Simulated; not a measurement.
Species: Zn+. Configuration: [Ne] 3s2 3p5 3d10 4s1 4f1 (not the ground configuration). All-electron calculation, scalar-relativistic Kohn-Sham, XLYP, spin-polarised, spherical densities, finite nucleus; open shells are filled with parallel spins first; Fermi nuclear charge, rms radius 3.9283 fm. Program: a radial shooting solver on a logarithmic mesh with Libxc functionals.

Normalised radial functions P(r) = r R(r), r in bohr:

r         3s down  3p down  3d down
0.005735   0.1968   0.0101   0.0001
0.007834   0.2493   0.0179   0.0002
0.01062    0.3060   0.0310   0.0004
0.01451    0.3633   0.0539   0.0009
0.01966    0.4063   0.0906   0.0021
0.02686    0.4163   0.1502   0.0049
0.0364     0.3645   0.2371   0.0111
0.04973    0.2173   0.3594   0.0248
0.06739   -0.0322   0.5015   0.0525
0.09207   -0.3636   0.6341   0.1078
0.1248    -0.6487   0.6779   0.2042
0.1705    -0.7099   0.5322   0.3628
0.231     -0.3784   0.1353   0.5765
0.3156     0.3297  -0.4755   0.8228
0.4277     1.0466  -1.0385   1.0160
0.5844     1.3588  -1.2840   1.0779
0.792      1.1164  -1.0992   0.9703
1.082      0.6082  -0.6692   0.7370
1.466      0.2198  -0.2897   0.4735
2.003      0.0455  -0.0791   0.2421
2.715      0.0051  -0.0129   0.0956
3.709      0.0002  -0.0009   0.0244
5.027      0.0000  0.0000   0.0037
6.867      0.0000  0.0000   0.0002
9.307      0.0000  0.0000   0.0000
12.71      0.0000  0.0000   0.0000
17.23      0.0000  0.0000   0.0000
23.54      0.0000   0.0000   0.0000

3s down: eigenvalue -154.53 eV, 2 radial nodes at r = 0.0652, 0.277 bohr, <r> = 0.677 bohr, 90 % of the charge inside 1.01 bohr. 3p down: eigenvalue -108.62 eV, 1 radial node at r = 0.249 bohr, <r> = 0.706 bohr, 90 % of the charge inside 1.09 bohr. 3d down: eigenvalue -34.422 eV, 0 radial nodes, <r> = 0.830 bohr, 90 % of the charge inside 1.42 bohr.

Empty levels of this run are not shown, since the potential may be unsettled where no density lies.

Run time: the calculation behind this took 0.57 s (wall time) on one thread of Arm Neoverse N1. The host was shared with other jobs, which can slow a run.
